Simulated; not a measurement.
Two isomers of C2H5NSe: A = `C/N=C/[SeH]`, B = `CC(=N)[SeH]`.

Computed with an electronic-structure code on PBE0-D4/def2-TZVP structures; ΔE is electronic, products minus reactants. CCSD(T)/CBS adds triple-zeta CCSD(T) − MP2 to the extrapolated MP2 energy (def2 sets, frozen cores). DFT in def2-TZVPP. B3LYP here is the variant with VWN-RPA as its local correlation; programs differ in this. For Se outer-core shells are correlated without core-valence functions, which leaves a few kJ/mol of doubt a bond. Scalar relativity is left out up to krypton. One conformer a species, not always the lowest.

(1) Which is lower in electronic energy at CCSD(T)/CBS, and by how much? (Estimate.)

(2) Give E(B) − E(A) in kcal/mol with HF/def2-TZVPP, PBE0-D4, ωB97M-V, r2SCAN-D4, B3LYP, PBE-D4, B3LYP-D4. (Best estimate.)

Largest T1 diagnostic: 0.012.

## Answers

(1) The calculation gave: B, by 11.1 kcal/mol.

(2) Computed: HF/def2-TZVPP -9.2, PBE0-D4 -10.5, ωB97M-V -10.6, r2SCAN-D4 -11.3, B3LYP -9.2, PBE-D4 -10.4, B3LYP-D4 -10.0. None reverses the order clearly.

In def2-TZVPP, CCSD(T) changes the Hartree–Fock value by −1.5 kcal/mol (the triples alone add −0.3 kcal/mol) and MP2 changes it by −2.0 kcal/mol. The D4 term adds −0.7 kcal/mol with B3LYP and −0.3 kcal/mol with PBE0; it sums over pairs of atoms, weighted by their polarisabilities, and B3LYP, whose exchange is more repulsive, gets the larger term.

Wall-clock times of runs on species here (9 atoms): PBE-D4/def2-TZVPP single point (2 runs), 1.7 to 1.8 s each; r2SCAN-D4/def2-TZVPP single point (2 runs), 3.7 s each; wB97M-V/def2-TZVPP single point (2 runs), 8 s each; CCSD(T)/def2-TZVPP single point (2 runs), 86 to 90 s each. They ran on 4 threads of Arm Neoverse V2. The hosts were shared, so the times are rough. The program was a development build.
